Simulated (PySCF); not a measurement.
An unknown gives this computed stick spectrum. Level of theory: TDDFT CAM-B3LYP/def2-SVPD, vertical, gas phase, core orbitals frozen in the response in PySCF 2.14.0, density-fitted response routines. Geometries: PBE0-D3(BJ)/def2-SVP, one conformer each. Relativistic effects are left out although some hold elements past zinc.

```json
{"state": "S1", "E (eV)": "4.29", "f": "0.054"}
{"state": "S2", "E (eV)": "5.79", "f": "0.0000"}
{"state": "S3", "E (eV)": "6.17", "f": "0.0082"}
{"state": "S4", "E (eV)": "6.39", "f": "0.0004"}
{"state": "S5", "E (eV)": "6.59", "f": "0.0050"}
{"state": "S6", "E (eV)": "6.78", "f": "0.040"}
```

Question: Which structure fits?
A. `C=C(Br)C(F)F`
B. `FB(F)C1CC1`
C. `[SiH2]1C(=CC=C1)F`
D. `C=C/C=C/C`

Answer: C. Its S1, at 4.29 eV, is the lowest among the candidates; the nearest of the others has S1 at 5.79 eV. S1 is HOMO→LUMO (98%). Löwdin shares by element: HOMO carbon 82% (atoms not listed hold the other 18%); LUMO carbon 72% (atoms not listed hold the other 29%). At the same level the other candidates give, for their lowest levels:
- `C=C/C=C/C`: 5.79 eV (f 0.832); 6.54 eV (f 0.002); 6.66 eV (f 0.001); 6.94 eV (f 0.015); 7.21 eV (f 0.001); T1 3.14 eV; HOMO -7.69, LUMO 0.43 eV
- `C=C(Br)C(F)F`: 5.94 eV (f 0.000); 6.39 eV (f 0.211); 6.69 eV (f 0.003); 6.76 eV (f 0.001); 7.47 eV (f 0.007); T1 4.06 eV; HOMO -9.16, LUMO 0.09 eV
- `FB(F)C1CC1`: 8.03 eV (f 0.008); 8.25 eV (f 0.245); 8.50 eV (f 0.000); 8.55 eV (f 0.004); 8.87 eV (f 0.003); T1 7.22 eV; HOMO -10.36, LUMO 1.09 eV
Triplets come from the Tamm–Dancoff approximation.

Timing: 4 timed runs behind this (TDDFT CAM-B3LYP/def2-SVPD; inputs of 9 to 13 atoms) needed 48 to 90 s of wall time each, on one thread of Arm Neoverse V1 (where recorded). Some hosts were shared with other jobs.
